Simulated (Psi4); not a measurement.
Input for Psi4:
```
memory 2 GB

molecule {
0 1
  Si   -0.76748994   -0.25959108    0.05080117
  F    -1.08226501    1.14490314   -0.67105726
  C     1.06126978   -0.35824159    0.28228306
  C     2.25152549   -0.42756164    0.43545721
  H    -1.23229576   -1.27933807   -0.87750068
  H    -1.45343439   -0.19304594    1.33248937
  H     3.29420281   -0.48264978    0.56686868
}

set basis def2-svp
set freeze_core true

energy('ccsd')
print_variables()
```

Task: Predict the number of basis functions from Psi4 with CCSD/def2-SVP.

Result: 75

Task: Give the coupled-cluster correlation energy (without the perturbative part) at the level CCSD/def2-SVP.

Result: -0.5556 Eh

Task: Estimate the nuclear repulsion energy that CCSD/def2-SVP returns for this input.

Result: 139.3305 Eh

Task: Estimate the total energy that CCSD/def2-SVP returns for this input.

Result: -466.1794 Eh

Task: Roughly what does it cost on one core?

Result: very roughly 20 core-seconds.
